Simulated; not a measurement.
Ideal-gas functions of `N[SiH]([SeH])Br` at 600 K and 1 bar, from a frequency run at PBE0-D4/def2-TZVP.

Molar mass 204.99 g/mol, point group C1 (symmetry number 1), electronic degeneracy 1, moments of inertia 149.467, 546.802, 668.519 u Å². Harmonic wavenumbers (cm⁻¹, unscaled): 111, 174, 182, 227, 307, 371, 411, 466, 668, 705, 804, 896, 913, 1575, 2257, 2457, 3598, 3697.

Use S(trans) = R[1.5 ln M + 2.5 ln T − 1.1517]; rotational temperatures θ = 24.2544 K / I; S(rot) = R[ln(√π/σ · √(T³/θAθBθC)) + 1.5]; for each mode x = 1.438777 ν̃/T, S = R[x/(eˣ − 1) − ln(1 − e⁻ˣ)] and H = RT x/(eˣ − 1); 1 cm⁻¹ = 0.0119627 kJ/mol; R = 8.31446 J/(mol·K).

By hand: the entropy, in J/(mol·K).

Translation 189.8. Rotation: θ = 0.1623, 0.0444, 0.0363 K, giving 131.3. Vibration, mode by mode: 19.34, 15.64, 15.27, 13.47, 11.05, 9.56, 8.76, 7.81, 5.23, 4.87, 4.04, 3.39, 3.28, 0.93, 0.24, 0.16, 0.01, 0.01, in all 123.1. Electronic 0.0. Sum 444.2 J/(mol·K).

By hand: H − E and G − E in kJ/mol, counted from the electronic energy.

Zero-point energy ½ × 19819 × 0.0119627 = 118.5; thermal vibration 37.2; translation, rotation and pV give 4 RT = 20.0. H − E = 175.7 kJ/mol, and G − E = 175.7 − 600 × 444.2/1000 = -90.8 kJ/mol.

Vibration gives 28 % of the entropy, 19.3 J/(mol·K) of it from the mode under 150 cm⁻¹: soft modes count most, and the harmonic formula is weakest for them. The sum counts one conformer and one mirror image; others add a mixing term.

Wall-clock times of runs on this molecule (8 atoms): PBE0-D4/def2-TZVP relaxation, 48 s; PBE0-D4/def2-TZVP vibrational analysis, 2.6 min. They ran on 4 threads of Arm Neoverse V1. The hosts were shared, so the times are rough. The program was a development build.
